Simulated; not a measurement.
Compare A (`COC(=O)C1CC1`) with its isomer B (`C=C(CC)C(=O)O`).

Calculated with an electronic-structure code (gas phase, PBE0-D4/def2-TZVP geometries, no zero-point term in ΔE). CCSD(T)/CBS is the MP2 limit (def2-TZVPP, def2-QZVPP) plus CCSD(T) − MP2 in def2-TZVPP, frozen cores. DFT in def2-TZVPP. B3LYP here is the variant with VWN-RPA as its local correlation; programs differ in this. One conformer a species, not always the lowest.

(1) Which isomer does CCSD(T)/CBS put lower? Give the gap. (Estimate.)

(2) Give E(B) − E(A) in kJ/mol with B3LYP, CCSD(T)/def2-SVP, PBE-D4, PBE0-D4, B3LYP-D4, BLYP-D4, HF/def2-TZVPP. (An estimate is asked.)

(3) Does the order hold for the free energy at 298.15 K (harmonic terms from PBE0-D4)? (Best estimate.)

Largest T1 diagnostic: 0.013.

## Answers

(1) Computed: B, by 74.1 kJ/mol.

(2) Computed: B3LYP -70.6, CCSD(T)/def2-SVP -67.5, PBE-D4 -63.1, PBE0-D4 -57.6, B3LYP-D4 -74.0, BLYP-D4 -80.8, HF/def2-TZVPP -68.6. None reverses the order clearly.

(3) The calculation gave: Yes: G(B) − G(A) = -77.2 kJ/mol, for one conformer each. Modes under 60 cm⁻¹, often nearly free rotors, make the harmonic entropy too high.

Leaving LDA and LC-ωPBE aside and taking each functional with its dispersion term where it has one, the values, not all of them listed here, spread over 27.5 kJ/mol, from BLYP-D4 to ωB97X-V. LDA lies +9.7 kJ/mol from PBE without D4. From BLYP to BHLYP (50 % exact exchange), in def2-TZVPP and without D4, E(B) − E(A) moves by +10.1 kJ/mol.

Wall times of runs on species here (15 atoms): CCSD(T)/def2-SVP single point (2 runs), 1.7 to 2.1 s each; BLYP-D4/def2-TZVPP single point (2 runs), 3.3 to 3.7 s each; MP2/def2-QZVPP single point (2 runs), 4 to 6.5 s each; PBE0-D4/def2-TZVP vibrational analysis (2 runs), 2.2 to 4.7 min each. They ran on one NVIDIA H100 GPU, with 2 threads of AMD EPYC 7R13. The hosts and some GPUs were shared, and the program was a development build.
